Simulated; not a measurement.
Computed with an electronic-structure code on PBE0-D4/def2-TZVP structures; ΔE is electronic, products minus reactants. CBS: MP2 limit from def2 TZ/QZ plus the TZ coupled-cluster correction, frozen cores. This one scheme is used for every species. Functionals use def2-TZVPP. For Ge outer-core shells are correlated without core-valence functions, which leaves a few kJ/mol of doubt a bond. Scalar relativity is left out up to krypton. One conformer a species, not always the lowest.

`[CH3][GeH]([F])[CH2]F` + ethanol → `CC[O][GeH]([CH3])[F]` + fluoromethane  (ligand exchange at a Ge–C bond)

| level | ΔE (kJ/mol) | difference from CCSD(T)/CBS |
| --- | --- | --- |
| PBE-D4 | -66.7 | 11.8 |
| r2SCAN-D4 | -76.1 | 2.4 |
| ωB97X-V | -76.5 | 2.0 |
| PBE | -65.0 | 13.5 |
| r2SCAN | -75.3 | 3.2 |
| PBE0 | -68.4 | 10.1 |
| MP2/def2-TZVPP | -82.9 | -4.4 |
| SCS-MP2/def2-TZVPP | -84.8 | -6.3 |
| CCSD(T)/def2-TZVPP | -79.5 | -1.0 |
| SCS-MP2/def2-QZVPP | -84.6 | -6.1 |
| CCSD(T)/CBS | -78.5 | 0 |

Largest T1 diagnostic among the species: 0.011.

In def2-TZVPP, CCSD(T) changes the Hartree–Fock value by +10.7 kJ/mol (the triples alone add +0.1 kJ/mol) and MP2 changes it by +7.3 kJ/mol. From PBE to PBE0 (25 % exact exchange), in def2-TZVPP and without D4, ΔE moves by −3.4 kJ/mol.

CCSD(T)/CBS has its own doubt, a few kJ/mol and more with outer-core shells, so smaller differences from it don't rank the levels.

Wall-clock times of runs on species here (5 to 15 atoms): PBE-D4/def2-TZVPP single point (4 runs), 0.7 to 3.2 s each on 2 to 4 threads, plus one NVIDIA H100 GPU for one of the runs; PBE0-D4/def2-TZVP vibrational analysis (2 runs), 7.5 to 63 s each on 2 threads. They ran on AMD EPYC 7R13 or Arm Neoverse V1 (where recorded). Some hosts and some GPUs were shared, so the times are rough. The program was a development build.
